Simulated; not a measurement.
Question: Numerical settings for the lawrencium ion Lr3+, [Rn] 5f14. Method: Dirac Kohn-Sham, PBE, spin-unpolarised, spherical densities, finite nucleus; Fermi nuclear charge, rms radius 5.95 fm (estimated from 0.836 A^(1/3) + 0.57 fm); computed with a radial shooting solver on a logarithmic mesh with Libxc functionals. The defaults (mesh step 0.008 in ln r, mesh end at 40 bohr or more with all orbitals vanishing there, Anderson mixing 0.5 over 9 steps, residual threshold near 1e-9 with the energy settled to 1e-9 hartree or 1e-11 of itself, here a cap of 91 iterations) give E = -37724.973 hartree and 5f7/2 at -36.012 eV in 15 iterations. Run on one thread of a shared host, so times are rough (Arm Neoverse N1): 0.26 s of CPU time, 0.26 s wall, 15 iterations on 2259 mesh points. One setting is changed at a time: mesh step in ln r 0.005; mesh step in ln r 0.12; mesh step in ln r 0.08; mesh end (bohr) 5; mesh end (bohr) 8; residual threshold 1e-16; residual threshold 1e-13; mixing 2.5; linear mixing, mixing 0.05; linear mixing, mixing 0.2; mixing history 20; iteration cap 5. Which runs fail to converge, and which converge to a wrong energy?

Answer: Not converged within the cap: mesh step in ln r 0.12; mesh step in ln r 0.08; residual threshold 1e-16; linear mixing, mixing 0.05; iteration cap 5. Settings that end as converged yet miss the energy by more than 1 mhartree: mesh end (bohr) 5 (+0.00108 hartree).
